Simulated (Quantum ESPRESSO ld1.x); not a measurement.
Species: Pa2+. Configuration: [Xe] 4f14 5d10 5f2.5 6s1.5 6p6 6d1 (fractional occupations, a model configuration). Calculated with ld1.x of Quantum ESPRESSO 7.5: scalar-relativistic Kohn-Sham, Engel-Vosko exchange with Perdew-Wang LDA correlation, spin-unpolarised, spherical densities, point nucleus.

Normalised radial functions P(r) = r R(r), r in bohr:

r               6s       6p
0.0007534   0.0528   0.0013
0.0008771   0.0583   0.0016
0.001029    0.0646   0.0021
0.001198    0.0709   0.0027
0.001395    0.0777   0.0034
0.001637    0.0850   0.0044
0.001906    0.0922   0.0056
0.002219    0.0995   0.0072
0.002604    0.1069   0.0092
0.003031    0.1135   0.0117
0.003557    0.1195   0.0150
0.004141    0.1238   0.0189
0.004821    0.1263   0.0238
0.005657    0.1261   0.0302
0.006586    0.1225   0.0376
0.007667    0.1146   0.0466
0.008997    0.1008   0.0579
0.01047     0.0817   0.0704
0.01229     0.0546   0.0854
0.01431     0.0222   0.1010
0.01666    -0.0161   0.1174
0.01955    -0.0609   0.1340
0.02276    -0.1046   0.1476
0.02671    -0.1468   0.1569
0.03109    -0.1769   0.1577
0.03619    -0.1903   0.1474
0.04247    -0.1785   0.1210
0.04945    -0.1376   0.0791
0.05756    -0.0670   0.0210
0.06755     0.0326  -0.0528
0.07864     0.1356  -0.1255
0.09229     0.2266  -0.1887
0.1074      0.2675  -0.2180
0.1251      0.2399  -0.2012
0.1468      0.1279  -0.1251
0.1709     -0.0395  -0.0046
0.1989     -0.2197   0.1363
0.2334     -0.3523   0.2609
0.2718     -0.3612   0.3087
0.3189     -0.2180   0.2500
0.3713      0.0326   0.0915
0.4322      0.3108  -0.1264
0.5072      0.5143  -0.3426
0.5905      0.5297  -0.4558
0.6929      0.3247  -0.4179
0.8067     -0.0313  -0.2251
0.9391     -0.4367   0.0748
1.102      -0.7872   0.4193
1.283      -0.9639   0.6895
1.494      -0.9684   0.8473
1.753      -0.8231   0.8696
2.04       -0.6091   0.7708
2.394      -0.3807   0.5911
2.787      -0.2102   0.4059
3.245      -0.1001   0.2479
3.808      -0.0385   0.1290
4.433      -0.0129   0.0601
5.161      -0.0035   0.0237
6.057      -0.0007   0.0072
7.051      -0.0001   0.0018
8.274      0.0000   0.0003
9.632      0.0000   0.0000

6s: eigenvalue -58.564 eV, 5 radial nodes at r = 0.0157, 0.0643, 0.165, 0.365, 0.797 bohr, <r> = 1.51 bohr, 90 % of the charge inside 2.14 bohr. 6p: eigenvalue -35.342 eV, 4 radial nodes at r = 0.0604, 0.172, 0.397, 0.907 bohr, <r> = 1.85 bohr, 90 % of the charge inside 2.65 bohr.

The run behind this took 1.4 s of wall time on one thread (processor not recorded).
